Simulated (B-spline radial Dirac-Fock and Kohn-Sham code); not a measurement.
**Scattering functions of Db⁷⁵⁺**

System: Db⁷⁵⁺, [Ar] 3d10 4s2 (predicted ground configuration).

Method: relativistic Hartree-Fock (Dirac-Fock) wave functions, averaged over the configuration. Computed with a B-spline atomic structure program. f₀ is the Fourier transform of the spherical electron density, S the Waller-Hartree incoherent function, and s = sin θ/λ.

| s (Å⁻¹) | f₀ | S |
| --- | --- | --- |
| 0 | 30.000 | 0.000 |
| 0.05 | 29.992 | 0.009 |
| 0.1 | 29.968 | 0.036 |
| 0.15 | 29.929 | 0.080 |
| 0.2 | 29.874 | 0.142 |
| 0.25 | 29.803 | 0.221 |
| 0.3 | 29.718 | 0.316 |
| 0.35 | 29.617 | 0.427 |
| 0.4 | 29.501 | 0.553 |
| 0.45 | 29.371 | 0.693 |
| 0.5 | 29.227 | 0.847 |
| 0.6 | 28.898 | 1.190 |
| 0.7 | 28.518 | 1.575 |
| 0.8 | 28.090 | 1.994 |
| 0.9 | 27.618 | 2.440 |
| 1 | 27.108 | 2.904 |
| 1.1 | 26.563 | 3.381 |
| 1.2 | 25.988 | 3.866 |
| 1.4 | 24.769 | 4.842 |
| 1.6 | 23.486 | 5.810 |
| 1.8 | 22.172 | 6.761 |
| 2 | 20.856 | 7.691 |
| 2.5 | 17.695 | 9.926 |
| 3 | 14.883 | 11.985 |
| 3.5 | 12.503 | 13.813 |
| 4 | 10.557 | 15.416 |
| 5 | 7.822 | 18.136 |
| 6 | 6.253 | 20.355 |

f₀ starts at the number of electrons, 30, and has fallen to half at s ≈ 2.98 Å⁻¹. The sum of ⟨r²⟩ over the electrons is 0.4293 bohr².
